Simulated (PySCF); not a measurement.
Input for PySCF. CH3Te+ is run here as a closed-shell singlet. The triplet, which Hund's rule favours for two electrons in the nearly degenerate Te 5p pair, was not tried, so the results are those of the singlet and not necessarily of the ground state:
```python
from pyscf import gto, scf, dft

mol = gto.M(
    atom='''
C    -1.78585187   -0.11350895    0.03121048
Te    0.32967253    0.01682145   -0.00433466
H    -2.16148071   -0.84754375   -0.69940252
H    -2.16932593   -0.24143550    1.05604311
H    -2.09705358    0.89531761   -0.31850103
''',
    basis='sto-3g',
    charge=1,
    verbose=4,
)

mf = dft.RKS(mol)
mf.xc = 'camb3lyp'
mf.kernel()
```

Q: What Mulliken (on the basis functions themselves) charges in atom order does CAMB3LYP/STO-3G in PySCF give?

A: C1 -0.35, Te2 0.86, H3 0.16, H4 0.16, H5 0.16

Q: Give the HOMO energy at the level CAMB3LYP/STO-3G.

A: -13.29 eV

Q: Estimate the total energy that CAMB3LYP/STO-3G returns for this input.

A: -6588.5341 Eh

Q: Estimate the nuclear repulsion energy that CAMB3LYP/STO-3G returns for this input.

A: 118.1476 Eh

Q: What is the computed number of basis functions (CAMB3LYP/STO-3G)?

A: 35

Q: What is the computed HOMO-LUMO gap (CAMB3LYP/STO-3G)?

A: 3.51 eV
